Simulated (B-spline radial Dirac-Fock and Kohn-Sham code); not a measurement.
**Binding energies of Cf⁸⁴⁺**

System: the Cf⁸⁴⁺ ion, configuration [Ne] 3s2 3p2; nuclear rms radius 5.8435 fm (A = 251).

The computed values come from a B-spline atomic structure program: Dirac-Fock energy differences between relaxed states, corrected for Breit and QED terms. The model has no electron correlation. Energies are counted from the vacuum level.

All terms are in eV, carry their sign (relaxation lowers the binding energy) and add up to the binding energy; ⟨r⟩ is the mean radius of the orbital in the initial state.

```csv
subshell,−ε (Koopmans),relaxation,Gaunt,retardation,self-energy,vacuum polarisation,binding energy,⟨r⟩ (bohr)
1s,144478.9,-36.89,-644.00,58.18,-445.25,122.39,143533.4,0.012
2s,34312.9,-6.38,-79.14,5.81,-78.26,20.90,34175.8,0.051
2p1/2,33501.3,-10.00,-131.81,9.70,-10.30,3.21,33362.1,0.041
2p3/2,28104.9,-6.17,-77.08,18.97,-8.14,-0.49,28032.0,0.051
3s,13770.1,-0.62,-20.93,2.30,-21.16,5.66,13735.4,0.125
3p,12521.3,-0.61,-24.49,5.11,-3.19,0.26,12498.3,0.132
```

For the deepest level, K (1s), the Breit terms make up -0.408 % of the binding energy, QED -0.225 % and orbital relaxation -0.026 %.

Spin-orbit splittings: 2p 5330.1 eV.

Going to the tabulated ground configuration of the next ion removes an electron from M2,3 (3p), computed at 12498.3 eV. NIST lists 13450 ± 200 eV as the ionisation energy of this species (theoretical), +951.65 eV from the computed value. Where a p, d or f shell is open in either ion the computed value averages over both j values and all terms, while the table refers to the lowest levels; that difference holds spin-orbit splitting (largest in heavy or highly charged ions), term energies where several electrons share open shells, and correlation, and it can reach 10 % or more.
